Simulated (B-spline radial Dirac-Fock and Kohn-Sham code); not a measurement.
## X-ray scattering factor of Cm⁵³⁺

System: the Cm⁵³⁺ ion, configuration [Kr] 4d7.

The run's input, task.json:

```json
{"items": [{
  "Z": 96,
  "q": 53,
  "cfg": [[1, 0, 2], [2, 0, 2], [2, 1, 6], [3, 0, 2], [3, 1, 6], [3, 2, 10], [4, 0, 2], [4, 1, 6], [4, 2, 7]],
  "A": 247,
  "rrms": 5.8153,
  "do": ["scatter"],
  "s": [0.0, 0.05, 0.1, 0.15, 0.2, 0.25, 0.3, 0.35, 0.4, 0.45, 0.5, 0.6, 0.7, 0.8, 0.9, 1.0, 1.1, 1.2, 1.4, 1.6, 1.8, 2.0, 2.5, 3.0, 3.5, 4.0, 5.0, 6.0],
  "pz": [0, 0.1, 0.2, 0.3, 0.4, 0.5, 0.6, 0.8, 1.0, 1.2, 1.4, 1.6, 1.8, 2.0, 2.5, 3.0, 4.0, 5.0, 7.0, 10.0, 15.0, 20.0, 30.0, 40.0, 60.0, 100.0],
  "hv_scatter": [5000, 8047.8, 17479.3, 20000, 50000, 100000, 200000, 500000]
}]}
```

Command: `python xray_run.py task.json out`

These are calculated numbers from a radial finite-basis atomic code; the model is relativistic Hartree-Fock (Dirac-Fock) wave functions, averaged over the configuration. f₀ is the Fourier transform of the spherical electron density, S the Waller-Hartree incoherent function, and s = sin θ/λ. The electron scattering factor follows from the Mott-Bethe formula f_e = 0.023934 Å⁻¹·(Z − f₀)/s².

```
s (Å⁻¹)      f₀       S  f_e (Å)
      0  43.000   0.000        –
   0.05  42.966   0.029  507.728
    0.1  42.863   0.116  127.177
   0.15  42.694   0.260   56.704
    0.2  42.458   0.458   32.037
   0.25  42.158   0.709   20.619
    0.3  41.796   1.010   14.415
   0.35  41.374   1.357   10.673
    0.4  40.897   1.746    8.243
   0.45  40.367   2.173    6.575
    0.5  39.788   2.634    5.382
    0.6  38.499   3.640    3.823
    0.7  37.067   4.727    2.879
    0.8  35.528   5.863    2.261
    0.9  33.919   7.020    1.834
      1  32.275   8.176    1.525
    1.1  30.629   9.315    1.293
    1.2  29.011  10.425    1.113
    1.4  25.954  12.540    0.855
    1.6  23.239  14.512    0.680
    1.8  20.928  16.347    0.555
      2  19.016  18.054    0.461
    2.5  15.612  21.749    0.308
      3  13.303  24.644    0.220
    3.5  11.367  26.921    0.165
      4   9.617  28.801    0.129
      5   6.941  31.817    0.085
      6   5.476  34.111    0.060
```

f₀ starts at the number of electrons, 43, and has fallen to half at s ≈ 1.75 Å⁻¹. The sum of ⟨r²⟩ over the electrons is 1.858 bohr². For an ion f_e diverges as s goes to zero, because of the net charge.
